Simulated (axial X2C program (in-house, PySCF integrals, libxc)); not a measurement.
**What spin–orbit coupling does to LvS**

Calculated with an in-house relativistic program for diatomic molecules. Spin-free means the one-electron spin-free X2C Hamiltonian; two-component (2c) means X2C with spin–orbit coupling and atomic mean-field two-electron Coulomb and Gaunt terms, so the difference of the two also holds small scalar two-electron terms. Basis: Lv dyall-v2z [12s14p10d6f], S dyall-v2z [6s7p1d] (cores contracted in-house); Gaussian nuclei, density fitting, unrestricted open shells. Masses: Lv 293 u (mass number), S 31.972 u.

Spin-free state: M_S = 1, Λ = 0 (beyond evenly filled blocks: π+α, π-α); fragments Lv + S.

| level | Re (Å) | ωe (cm⁻¹) | De (eV) | μ (D) |
| --- | --- | --- | --- | --- |
| PBE0 | 2.447 | 403.6 | 2.932 | -3.52 |
| PBEsol | 2.465 | 385.7 | 3.708 | -3.17 |
| B3LYP | 2.480 | 382.3 | 2.886 | -3.25 |

Dipoles are positive if S is the positive end.

Two-component determinant lowest at the distance of the search:

Ω = 0 (closed shell); fragments Lv + S.

```json
{"level": "PBE0", "Re (Å)": "2.549", "ωe (cm⁻¹)": "349.0", "De (eV)": "2.569", "μ (D)": "-6.67"}
{"level": "PBEsol", "Re (Å)": "2.566", "ωe (cm⁻¹)": "333.7", "De (eV)": "3.344", "μ (D)": "-6.08"}
{"level": "B3LYP", "Re (Å)": "2.584", "ωe (cm⁻¹)": "330.6", "De (eV)": "2.538", "μ (D)": "-6.35"}
```

Task: From the two tables, how do the constants change at the PBE0 level (2c against spin-free)?

Result: At the PBE0 level Re goes up by 0.102 Å and ωe falls by 54.6 cm⁻¹; De is not compared, since the atomic limits differ or miss part of their spin–orbit lowering.

One determinant describes the state; a PBE0 search over occupations chose it and may have missed a lower one. The closed shell is kept restricted, so the energy runs too high when the bond is stretched far. Dissociation energies refer to the lowest single-determinant-based atoms at the same level and basis. A 2c atom that is not at its ground J level misses part of its spin–orbit lowering, and De is too large by that part (0.04 eV or less for light atoms). This holds for PBE0, PBEsol. PBE0 can misorder states that lie within some tenths of an eV, so this need not be the ground state of the molecule. The nearest other spin-free determinant of the search, M_S = 0, Λ = 2, lies 0.52 eV up at the distance of the search. The functionals have no current-density term, which raises determinants with orbital currents, atoms included. The 2c closed shell (π1/2)² is the Ω = 0⁺ component of the spin-free π² triplet, mixed with the ¹Σ⁺ state; no single spin-free determinant represents it.

Time and hardware: 6 timed runs behind this (inputs of 2 atoms) took 3.5 to 9.7 s of wall time each (median 7.9 s), on one thread of Arm Neoverse N1. The hosts were shared with other jobs, which can slow a run.
